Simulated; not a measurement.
Input (CCSD(T)/def2-TZVPP):

Input:
```yaml
crystal:
  periodic: [false, false, false]
  atoms:
    - {symbol: Zr, position_ang: [0.21365065, -0.00007267, -0.05005740]}
    - {symbol: F, position_ang: [-0.74201059, 1.35210404, -1.03129778]}
    - {symbol: F, position_ang: [-0.20754787, -1.35178106, 1.25377510]}
basis:
  gaussian:
    orbitals: def2-TZVPP
magnetization: {spin_polarized: true, initial_magnetization: 2}
correlation: {method: ccsd_t, electrons: outside_noble_gas}
```

Output:

```
Functional definition: HF
integrals: 0.28 GiB planned
790 factors; integrals over basis functions are off by at most 7.2e-4 eV
mean field: 0.31 GiB planned
mean field evaluation 1: about -6679.4157 eV, gradient 3.3e1 eV
mean field evaluation 2: about -6679.4333 eV, gradient 3.3e1 eV
mean field evaluation 4: about -6683.8248 eV, gradient 2.7e0 eV
mean field evaluation 8: about -6683.9627 eV, gradient 2.1e-1 eV
mean field evaluation 16: about -6683.9636 eV, gradient 1.6e-6 eV
mean field evaluation 32: about -6683.9636 eV, gradient 2.8e-3 eV
mean field evaluation 64: about -6683.9484 eV, gradient 2.2e-6 eV
mean field evaluation 96: about -6683.9496 eV, gradient 7.2e-1 eV
mean field evaluation 128: about -6683.9370 eV, gradient 5.1e-1 eV
mean field evaluation 160: about -6683.9689 eV, gradient 5.4e-2 eV
mean field evaluation 192: about -6683.9484 eV, gradient 2.7e-6 eV
mean field evaluation 224: about -6683.9419 eV, gradient 4.9e-1 eV
mean field evaluation 256: about -6680.2725 eV, gradient 3.5e0 eV
mean field evaluation 288: about -6682.2585 eV, gradient 3.0e0 eV
mean field evaluation 320: about -6677.1904 eV, gradient 1.2e1 eV
mean field evaluation 352: about -6681.8889 eV, gradient 5.7e-1 eV
mean field evaluation 384: about -6673.5330 eV, gradient 1.2e1 eV
mean field evaluation 416: about -6680.0974 eV, gradient 1.3e-3 eV
mean field evaluation 448: about -6680.7002 eV, gradient 3.2e0 eV
mean field evaluation 480: about -6682.8363 eV, gradient 9.3e-3 eV
mean field evaluation 512: about -6681.8829 eV, gradient 2.6e-1 eV
mean field evaluation 544: about -6682.2009 eV, gradient 2.1e-1 eV
mean field evaluation 576: about -6680.4956 eV, gradient 1.6e-1 eV
mean field evaluation 608: about -6676.1507 eV, gradient 3.5e1 eV
mean field evaluation 640: about -6681.3481 eV, gradient 4.9e-1 eV
mean field evaluation 672: about -6681.6985 eV, gradient 2.8e-4 eV
mean field evaluation 704: about -6680.0974 eV, gradient 3.4e-2 eV
mean field evaluation 736: about -6672.0218 eV, gradient 1.1e1 eV
mean field evaluation 768: about -6677.9182 eV, gradient 9.4e0 eV
mean field evaluation 800: about -6682.2194 eV, gradient 6.5e-4 eV
mean field evaluation 832: about -6681.8329 eV, gradient 4.4e-4 eV
mean field evaluation 864: about -6680.4983 eV, gradient 2.9e-1 eV
mean field evaluation 896: about -6678.4877 eV, gradient 2.6e0 eV
mean field evaluation 928: about -6683.9589 eV, gradient 2.5e-1 eV
mean field evaluation 960: about -6679.6685 eV, gradient 6.0e0 eV
mean field evaluation 992: about -6679.9903 eV, gradient 5.1e0 eV
mean field evaluation 1024: about -6680.4884 eV, gradient 3.1e-1 eV
mean field evaluation 1056: about -6680.0863 eV, gradient 2.4e-2 eV
mean field evaluation 1088: about -6678.5469 eV, gradient 3.7e0 eV
mean field -6683.96361185 eV, -245.6311321821 hartree, gradient 1.8e-6 eV, S^2 2.004890; 20 other end points of the search recorded, 0 dependent functions left out
determinant -6683.96361185 eV, -245.6311321821 hartree, with singles and doubles -6699.55903374 eV, -246.2042533658 hartree
determinant -6683.94834999 eV, -245.6305713193 hartree, with singles and doubles -6699.53769422 eV, -246.2034691527 hartree
determinant -6682.83632498 eV, -245.5897051539 hartree, with singles and doubles -6698.52135951 eV, -246.1661195411 hartree
determinant -6682.21941019 eV, -245.5670339533 hartree, with singles and doubles -6697.81293963 eV, -246.1400855906 hartree
determinant -6681.85750799 eV, -245.5537342929 hartree, with singles and doubles -6697.42162282 eV, -246.1257049634 hartree
determinant -6681.83294921 eV, -245.5528317746 hartree, with singles and doubles -6697.41957240 eV, -246.1256296117 hartree
determinant -6681.69853637 eV, -245.5478921936 hartree, with singles and doubles -6697.37236008 eV, -246.1238945910 hartree
determinant -6681.35265635 eV, -245.5351813372 hartree, with singles and doubles -6696.98069696 eV, -246.1095012366 hartree
determinant -6681.13010093 eV, -245.5270025764 hartree, with singles and doubles -6696.82869499 eV, -246.1039152673 hartree
determinant -6680.49579584 eV, -245.5036922944 hartree, with singles and doubles -6696.21037376 eV, -246.0811923814 hartree
determinant -6683.96361185 eV, -245.6311321821 hartree, with singles and doubles -6699.61808631 eV, -246.2064235078 hartree
determinant -6683.94834999 eV, -245.6305713193 hartree, with singles and doubles -6699.59718632 eV, -246.2056554470 hartree
6 core orbitals not correlated, not the lowest: weight in the atoms' cores, before any rotation towards them, 0.574 or more for the frozen orbitals, at most 0.425 for the correlated occupied ones
reference -6683.96361185 eV, -245.6311321821 hartree; 10, 8 occupied and 102, 104 virtual orbitals, 790 factors
second order -15.75356382 eV of doubles, -0.00000000 eV of singles
coupled cluster: 0.74 GiB planned
cycle   1  -15.65447145 eV  change    3.0e-6 eV  update   3.7e-6
perturbative correction -0.52633099 eV, -0.0193423071 hartree
Total energy: -6700.14441429 eV, -246.2257657040 hartree
```

The spin state was set by rule; other spins were not relaxed.
